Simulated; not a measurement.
Values are calculated unless marked as measured or tabulated.
U IV, configuration [Rn] 5f3. Code: a radial shooting solver on a logarithmic mesh with Libxc functionals. Model: Dirac Kohn-Sham, PBE, spin-unpolarised, spherical densities, finite nucleus; open shells are shared between the two j in proportion to 2j + 1; Fermi nuclear charge, rms radius 5.8571 fm.

Spin-orbit splittings of the eigenvalues, e(l+1/2) - e(l-1/2), with zeta = 2 splitting/(2l+1) and mean radii in bohr:

shell  occ.  splitting (eV)  zeta (eV)  <r> j=l-1/2  <r> j=l+1/2
2p        6            3827       2551      0.04577      0.05599
3p        6           881.6      587.8       0.1382       0.1566
3d       10           178.9      71.58       0.1351       0.1405
4p        6           229.8      153.2       0.3183       0.3548
4d       10           42.29      16.91       0.3516       0.3626
4f       14           11.01      3.147       0.3520       0.3575
5p        6           54.30      36.20       0.6950       0.7740
5d       10           8.054      3.222       0.8682       0.8963
5f        3          0.8756     0.2502        1.399        1.433
6p        6           9.147      6.098        1.632        1.846

Timing: the run behind this took 0.26 s of wall time on one thread of Arm Neoverse N1. The host was shared, so the time is rough.
